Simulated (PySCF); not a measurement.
Geometry (Å), X unknown:
| atom | x | y | z |
| --- | --- | --- | --- |
| X1 | -0.02 | 0.06 | 0.24 |
| S2 | -0.08 | 0.14 | 2.68 |
| H3 | 0.47 | -1.09 | 2.83 |
| C4 | 2.02 | 0.05 | -0.42 |
| H5 | 2.07 | 0.17 | -1.51 |
| H6 | 2.52 | -0.89 | -0.15 |
| H7 | 2.56 | 0.88 | 0.05 |
| C8 | -1.04 | 1.85 | -0.35 |
| H9 | -1.16 | 1.88 | -1.45 |
| H10 | -0.47 | 2.73 | -0.04 |
| H11 | -2.04 | 1.89 | 0.11 |
| C12 | -1.08 | -1.71 | -0.40 |
| H13 | -2.08 | -1.72 | 0.04 |
| H14 | -0.54 | -2.61 | -0.09 |
| H15 | -1.17 | -1.71 | -1.50 |

Total charge 0, multiplicity 1, PBE0-D3(BJ)/def2-SVP geometry.

GIAO shieldings of the other atoms, PBE0, x2c-TZVPall-2c with free s on X and pcSseg-1 elsewhere, two-component X2C with screened spin–orbit coupling, gas phase (PySCF).

```
                          atoms  spin-free (ppm)  with spin–orbit (ppm)
                      C4/C8/C12            187.2                  188.0
                             H3            31.81                  32.21
H5/H6/H7/H9/H10/H11/H13/H14/H15            30.98                  30.84
```

The difference holds spin–orbit coupling.

What is X, and roughly what is its own shielding with spin–orbit coupling?

Results:

X is tin (Sn); σ = 3255 ppm at X1. The compound is Sn(SH)Me3, C$_{3}$H$_{10}$SSn.

Timing: of two timed runs behind this (inputs of 15 atoms), the shorter took 85 s of wall time and the longer 3.1 min, on one thread of Intel Xeon Platinum 8488C. The hosts were shared, so the times are rough.
